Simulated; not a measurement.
Effect of the nuclear size on neutral meitnerium, [Rn] 5f14 6d7 7s2. Calculated with a radial shooting solver on a logarithmic mesh with Libxc functionals: Dirac Kohn-Sham, BLYP, spin-unpolarised, spherical densities, finite nucleus; open shells fill j = l - 1/2 first; Fermi nuclear charge, rms radius 6.02 fm. The rms radius is varied about that value; shifts are against it.

[
 {"rms radius (fm)": "5.3635", "total energy shift (eV)": "-408", "density at nucleus (e/bohr^3)": "2.956e+07", "1s1/2 shift (meV)": "-147000", "2s1/2 shift (meV)": "-30300", "6s1/2 shift (meV)": "-137", "6p1/2 shift (meV)": "-13.7", "7s1/2 shift (meV)": "-12.6", "6d5/2 shift (meV)": "5.55", "7p1/2 (empty) shift (meV)": "0.875"},
 {"rms radius (fm)": "5.8029", "total energy shift (eV)": "-135", "density at nucleus (e/bohr^3)": "2.762e+07", "1s1/2 shift (meV)": "-48900", "2s1/2 shift (meV)": "-10000", "6s1/2 shift (meV)": "-45.5", "6p1/2 shift (meV)": "-4.57", "7s1/2 shift (meV)": "-4.19", "6d5/2 shift (meV)": "1.84", "7p1/2 (empty) shift (meV)": "0.290"},
 {"rms radius (fm)": "6.0196", "total energy shift (eV)": "0", "density at nucleus (e/bohr^3)": "2.675e+07", "1s1/2 shift (meV)": "0.000", "2s1/2 shift (meV)": "0.000", "6s1/2 shift (meV)": "0.000", "6p1/2 shift (meV)": "0.000", "7s1/2 shift (meV)": "0.000", "6d5/2 shift (meV)": "0.000", "7p1/2 (empty) shift (meV)": "0.000"},
 {"rms radius (fm)": "6.5012", "total energy shift (eV)": "303", "density at nucleus (e/bohr^3)": "2.503e+07", "1s1/2 shift (meV)": "110000", "2s1/2 shift (meV)": "22500", "6s1/2 shift (meV)": "102", "6p1/2 shift (meV)": "10.3", "7s1/2 shift (meV)": "9.36", "6d5/2 shift (meV)": "-4.13", "7p1/2 (empty) shift (meV)": "-0.647"},
 {"rms radius (fm)": "7.4342", "total energy shift (eV)": "900", "density at nucleus (e/bohr^3)": "2.228e+07", "1s1/2 shift (meV)": "325000", "2s1/2 shift (meV)": "66600", "6s1/2 shift (meV)": "302", "6p1/2 shift (meV)": "30.7", "7s1/2 shift (meV)": "27.7", "6d5/2 shift (meV)": "-12.2", "7p1/2 (empty) shift (meV)": "-1.91"}
]

Slopes of the eigenvalues against <r^2> in GHz/fm^2, as finite differences over the two radii next to the reference (eigenvalue slopes, not the field-shift constants of lines): 1s1/2 4460000, 2s1/2 916000, 6s1/2 4150, 6p1/2 418, 7s1/2 381, 6d5/2 -168, 7p1/2 (empty) -26.4.

Cost: 5 timed runs behind this took 0.22 s of wall time each, on one thread (processor not recorded).
